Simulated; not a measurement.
A nucleus of charge 92.1 with 90 electrons, configuration [Rn] 5f4. Method: Dirac Kohn-Sham, LDA (Slater exchange, Perdew-Wang correlation), spin-unpolarised, spherical densities, finite nucleus; open shells fill j = l - 1/2 first; Fermi nuclear charge, rms radius 5.8571 fm; computed with a radial shooting solver on a logarithmic mesh with Libxc functionals.

Spin-orbit splittings of the eigenvalues, e(l+1/2) - e(l-1/2), with zeta = 2 splitting/(2l+1) and mean radii in bohr:

| shell | occ. | splitting (eV) | zeta (eV) | <r> j=l-1/2 | <r> j=l+1/2 |
|---|---|---|---|---|---|
| 2p | 6 | 3843 | 2562 | 0.04570 | 0.05593 |
| 3p | 6 | 885.6 | 590.4 | 0.1381 | 0.1565 |
| 3d | 10 | 179.8 | 71.92 | 0.1349 | 0.1403 |
| 4p | 6 | 231.2 | 154.2 | 0.3179 | 0.3546 |
| 4d | 10 | 42.55 | 17.02 | 0.3512 | 0.3622 |
| 4f | 14 | 11.09 | 3.170 | 0.3514 | 0.3568 |
| 5p | 6 | 55.02 | 36.68 | 0.6932 | 0.7734 |
| 5d | 10 | 8.115 | 3.246 | 0.8685 | 0.8974 |
| 5f | 4 | 0.7897 | 0.2256 | 1.505 | 1.555 |
| 6p | 6 | 8.707 | 5.804 | 1.663 | 1.903 |

The run behind this needed 0.25 s (wall time) on one thread (processor not recorded).
